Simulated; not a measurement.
Species: Bk14+. Configuration: [Hg] 5f2 6p1 (the NIST ground configuration). Calculated with a radial shooting solver on a logarithmic mesh with Libxc functionals: Dirac Kohn-Sham, BLYP, spin-unpolarised, spherical densities, finite nucleus; open shells fill j = l - 1/2 first; Fermi nuclear charge, rms radius 5.82 fm (estimated from 0.836 A^(1/3) + 0.57 fm).

Normalised radial functions P(r) = r R(r) (large component), r in bohr:

r,5p1/2,5d5/2,6p3/2
0.001406,0.0495,0.0001,0.0039
0.002148,0.0732,0.0002,0.0083
0.003309,0.1107,0.0006,0.0175
0.005056,0.1676,0.0020,0.0353
0.007726,0.2507,0.0064,0.0681
0.0119,0.3589,0.0198,0.1226
0.01819,0.4513,0.0558,0.1919
0.02801,0.4250,0.1443,0.2381
0.0428,0.1297,0.3107,0.1683
0.06593,-0.4154,0.5132,-0.0890
0.1007,-0.6076,0.4875,-0.3222
0.154,0.1872,-0.0777,-0.0723
0.2371,0.9074,-0.7540,0.4356
0.3624,-0.2486,-0.2686,0.0298
0.5582,-1.5326,1.0591,-0.6520
0.8529,-0.9193,1.2233,0.2192
1.314,-0.1431,0.4178,1.0843
2.007,-0.0045,0.0385,0.4773
3.068,0.0000,0.0005,0.0375

5p1/2: eigenvalue -562.64 eV, 3 radial nodes at r = 0.0479, 0.143, 0.341 bohr, <r> = 0.615 bohr, 90 % of the charge inside 0.871 bohr. 5d5/2: eigenvalue -360.46 eV, 2 radial nodes at r = 0.148, 0.396 bohr, <r> = 0.766 bohr, 90 % of the charge inside 1.10 bohr. 6p3/2 (empty): eigenvalue -221.34 eV, 4 radial nodes at r = 0.0582, 0.163, 0.367, 0.797 bohr, <r> = 1.34 bohr, 90 % of the charge inside 1.86 bohr.

The calculation behind this took 0.2 s on one thread (processor not recorded).
